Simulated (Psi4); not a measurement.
The Psi4 input:
```
memory 2 GB

molecule {
0 2
C     1.30861165   -0.66808246    0.05267166
C    -0.00226890   -0.00591686   -0.17384347
C    -1.27029302   -0.62710254    0.29491680
O     0.06023236    1.37157344   -0.29096905
H     1.53836213   -0.77241003    1.12095110
H     1.31221258   -1.66639962   -0.38308611
H     2.09542902   -0.07348666   -0.40356032
H    -2.13152788   -0.19910151   -0.22168556
H    -1.42994138   -0.48737857    1.37424529
H    -1.24957241   -1.69737896    0.10318956
H    -0.83311926    1.73017914   -0.30477162
}

set {
  basis 3-21g
  reference uks
}

energy('m11')
print_variables()
```

### Question
What does this run give for the <S^2>, total energy, dipole moment?

### Answer

```
Item                 Result
-------------  ------------
<S^2>                 0.753
total energy   -192.3751 Eh
dipole moment        1.74 D
```

These values belong to the state on which the SCF converged, which isn't shown to be the lowest.
